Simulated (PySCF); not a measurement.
**Ra⁸⁰⁺: ionisation energy**

Ra⁸⁰⁺ [He] 2s2 2p4 (3P) → Ra⁸¹⁺ [He] 2s2 2p3 (4S), as a difference of total energies. Computed with PySCF 2.14 in an uncontracted even-tempered set (17 s from 63 bohr⁻², ratio 2.2; 10 p from 82 bohr⁻², ratio 2.2; 5 d from 320 bohr⁻², ratio 2.4; 5 f from 470 bohr⁻², ratio 2.4; 4 g from 710 bohr⁻², ratio 2.4), with no relativity, point nucleus. Correlated levels: nothing frozen; virtual orbitals above 40 to 60 times the deepest correlated orbital energy dropped. The calculations carry no spin-orbit coupling.

| method | ionisation energy (eV) |
| --- | --- |
| UHF | 23281.9 |
| LDA | 23271.4 |
| PBE | 23284.8 |
| PBE0 | 23284.5 |
| r2SCAN | 23287.6 |
| TPSS | 23288.0 |
| B3LYP | 23285.4 |
| MP2 (all electrons) | 23283.5 |
| SCS-MP2 (all electrons) | 23283.6 |

Spin-orbit coupling is strong in these open shells (close to jj coupling). The scalar numbers leave it out and a first-order estimate fails, so it can dominate the gap to the real levels.

The gap to the reference is mostly relativistic.

For comparison: 23750 ± 150 eV (theoretical estimate listed by NIST; NIST Atomic Spectra Database, ionization energies).
